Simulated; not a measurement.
Question: The mean radii <r> (bohr) of the occupied orbitals of an atom or ion are listed with their occupations. All-electron calculation, non-relativistic Kohn-Sham, PBE, spin-polarised, spherical densities, point nucleus. Program: a radial shooting solver on a logarithmic mesh with Libxc functionals.

orbital  occ.      <r>
1s          2  0.01348
2s          2  0.05603
2p          6  0.04714
3s          2   0.1374
3p          6   0.1297
3d         10   0.1116
4s          2   0.2836
4p          6   0.2804
4d         10   0.2714
4f         14   0.2498
5s          2   0.5540
5p          6   0.5669
5d         10   0.5975
5f         14   0.6798
6s          2    1.164
6p          6    1.264
6d         10    1.664
7s          2    3.397

Name the element and its charge. Open shells, if any, are filled with parallel spins first.

Answer: Z = 112, copernicium, charge 0: Cn in [Rn] 5f14 6d10 7s2. The 1s radius gives Z: for a bare nucleus <r> = 1.5/Z, 0.01339 bohr for Z = 112, and screening makes it slightly larger (0.01348 here). The occupations add up to 112, and the charge is Z minus that.

The calculation behind this took 0.33 s (wall time) on one thread (processor not recorded).
